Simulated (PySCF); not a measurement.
Finite-field polarisability of N+ (nitrogen, charge +1)

[He] 2s2 2p2, high-spin 3P determinant. Calculation: PySCF 2.14, in aug-cc-pVDZ; no relativity, point nucleus. Frozen: 1s2. Energy changes in a uniform field (μhartree):

```
axis  F (au)        HF       MP2      CCSD   CCSD(T)
   x  0.0071  -101.338   -92.961   -92.441   -92.694
   x  0.0142  -405.333  -371.910  -369.792  -370.804
   y  0.0071   -98.614   -95.057   -93.084   -93.199
   y  0.0142  -394.475  -380.275  -372.389  -372.850
```

By symmetry the remaining axis equals y.

(1) Derive α along x at CCSD(T) from the two fields.

(2) And the mean polarisability at each level?

A double-zeta set is small for polarisabilities.

Results:

(1) With ΔE = −αF²/2 − γF⁴/24, α = −(16 ΔE(F) − ΔE(2F))/(6F²) = 3.678 bohr³.

(2) The components xx, yy, zz at CCSD(T) are 3.678, 3.697, 3.697, the third axis being equal by symmetry to one of the two computed. Means: HF 3.948, MP2 3.743, CCSD 3.684, CCSD(T) 3.691 bohr³.
